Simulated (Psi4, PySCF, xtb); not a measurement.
Approach curve of the dimer ClF ··· H2Se (SMILES FCl and [SeH2]). Monomers: optimised at B3LYP-D3(BJ) (def2-TZVP), held rigid. Orientation: lowest of the rigid-body minima from ten starts at GFN2-xTB (searched outside a hard wall at short contacts). Only R, the distance of the centres of mass, is varied, so the lowest point isn't the relaxed dimer. The shortest distances reach bonding range, where SAPT0 and rigid monomers are unreliable.

- GFN1-xTB (xtb)
- RKS-B3LYP/6-31G* = restricted B3LYP/6-31G*, spherical d, no counterpoise correction run with PySCF 2.14.0
- wB97M-V/def2-TZVP, counterpoise-corrected (Psi4)

Interaction energies in kcal/mol:

```json
[
 {"R / Å": "3.16", "GFN1-xTB": "-8.43", "RKS-B3LYP/6-31G*": "2.02"},
 {"R / Å": "3.36", "GFN1-xTB": "-7.10", "RKS-B3LYP/6-31G*": "-1.24"},
 {"R / Å": "3.57", "GFN1-xTB": "-4.74", "RKS-B3LYP/6-31G*": "-2.39"},
 {"R / Å": "3.86", "GFN1-xTB": "-2.32", "RKS-B3LYP/6-31G*": "-2.36"},
 {"R / Å": "4.12", "GFN1-xTB": "-1.18", "RKS-B3LYP/6-31G*": "-1.85"},
 {"R / Å": "4.68", "GFN1-xTB": "-0.42", "RKS-B3LYP/6-31G*": "-0.86"},
 {"R / Å": "5.40", "GFN1-xTB": "-0.23", "RKS-B3LYP/6-31G*": "-0.32"},
 {"R / Å": "6.32", "GFN1-xTB": "-0.12", "RKS-B3LYP/6-31G*": "-0.14"},
 {"R / Å": "7.63", "GFN1-xTB": "-0.04", "RKS-B3LYP/6-31G*": "-0.07"}
]
```

### Question
What does wB97M-V/def2-TZVP give at the same points?

### Answer
3.16: 0.54; 3.36: -2.05; 3.57: -2.86; 3.86: -2.64; 4.12: -2.08; 4.68: -1.08; 5.40: -0.48; 6.32: -0.20; 7.63: -0.08 (kcal/mol).
